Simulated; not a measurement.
Reactions of C2H8SiTe (`CC[SiH2][TeH]`).

Computed with an electronic-structure code on PBE0-D4/def2-TZVP structures; ΔE is electronic, products minus reactants. CCSD(T)/CBS adds triple-zeta CCSD(T) − MP2 to the extrapolated MP2 energy (def2 sets, frozen cores). This one scheme is used for every species. DFT in def2-TZVPP. B3LYP here is the variant with VWN-RPA as its local correlation; programs differ in this. Elements past krypton have def2 core potentials. For Se, Te outer-core shells are correlated without core-valence functions, which leaves a few kJ/mol of doubt a bond. Scalar relativity is left out up to krypton. Each species was taken in one conformer, which may not be the lowest.

```
                                                                     reaction  PBE0-D4 (eV)  B3LYP-D4 (eV)  B2PLYP (eV)  MP2/CBS(def2) (eV)
                  `CC[SiH2][TeH]` + `C#C[SeH]` → `CC[SiH2][SeH]` + `C#C[TeH]`         -0.12          -0.15        -0.18               -0.18
                    `CC[SiH2][TeH]` + `CS[Si]S` → `CS[Si]SC` + `C[SiH2][TeH]`          0.28           0.24         0.28                0.28
                  `CC[SiH2][TeH]` + `N#CB(N)O` → `CC[SiH2]C#N` + `NB(O)[TeH]`          0.51           0.48         0.44                0.44
                            `CC[SiH2][TeH]` + `CBS` → `CBSCC` + `[SiH3][TeH]`          0.44           0.43         0.42                0.46
                             `CC[SiH2][TeH]` + CH₃OH → `OC[SiH2][TeH]` + `CC`          0.14           0.12         0.12                0.19
`CC[SiH2][TeH]` + `[NH2][AlH][SiH2]O` → `CC[SiH2]O` + `[NH2][AlH][SiH2][TeH]`         -0.26          -0.24        -0.26               -0.26
                            `CC[SiH2][TeH]` + `C=N` → `C=N[SiH2][TeH]` + `CC`         -0.50          -0.57        -0.58               -0.54
                                `CC[SiH2][TeH]` + H₂O → `OC[SiH2][TeH]` + CH₄          0.63           0.56         0.58                0.78
                          `CC[SiH2][TeH]` + `CCF` → `CC(F)[TeH]` + `CC[SiH3]`          1.21           1.12         1.13                1.21
                                   `CC[SiH2][TeH]` + PH₃ → `CC[SiH2]P` + H₂Te          0.43           0.44         0.46                0.56
```

Problem. Give the CCSD(T)/CBS values in the same order. (Estimate.)

Solution. The program gave: -0.20, 0.28, 0.43, 0.45, 0.16, -0.26, -0.50, 0.70, 1.15, 0.49 eV.

Largest T1 diagnostic: 0.015, for `CS[Si]SC`.

Wall-clock times of runs on species here (3 to 14 atoms): PBE0-D4/def2-TZVPP single point (29 runs), 0.2 to 4.4 s each on 2 to 4 threads; B3LYP-D4/def2-TZVPP single point (29 runs), 0.25 to 7 s each on 2 to 4 threads; PBE0-D4/def2-TZVP relaxation (29 runs), 0.8 to 81 s each on 2 to 4 threads; CCSD(T)/def2-TZVPP single point (29 runs), 0.3 s to 5.7 min each on 2 to 4 threads, plus one NVIDIA H100 GPU for one of the runs; PBE0-D4/def2-TZVP vibrational analysis (21 runs), 0.8 s to 2.8 min each on 2 to 4 threads. They ran on various AMD EPYC, Arm Neoverse and Intel Xeon processors (where recorded). Some hosts and some GPUs were shared, so the times are rough. The program was a development build.
